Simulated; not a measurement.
Someone proposes this structure and relaxes it. HP, multiplicity 5.

```xyz
2

P      0.7056    -0.0138     0.0264
H     -0.7056     0.0138    -0.0264
```
Charge 0, spin multiplicity 5.

What does the optimisation end at, by r2SCAN/def2-TZVP, unrestricted as run?

After 13 energy evaluations the energy has fallen by 80.8 kcal/mol and it ends as separated P + H (closest contact P1···H2 4.7 Å). Against the intended bonding: No longer counted as bonds: P1–H2 (1.41 → 4.73 Å). The end point (C∞v): shallow minimum of a very loose contact (lowest mode 34 cm⁻¹).

Final geometry:
```xyz
2

P      2.3624    -0.0462     0.0884
H     -2.3624     0.0462    -0.0884
```

At this level the state lies 75.1 kcal/mol above the end found at multiplicity 3. At the end point <S²> = 6.00. Which piece holds the spin is not read from the run. Distances between the pieces and their soft modes are only loosely converged. Bonds are judged by distance (1.2 times the sum of covalent radii, 1.32 for bridging hydrogen, 1.5 where pieces are held stiffly; atoms across a flat four-ring of two O, N, S or halogen bridges, and doubly bridged s-block atoms, are not joined).
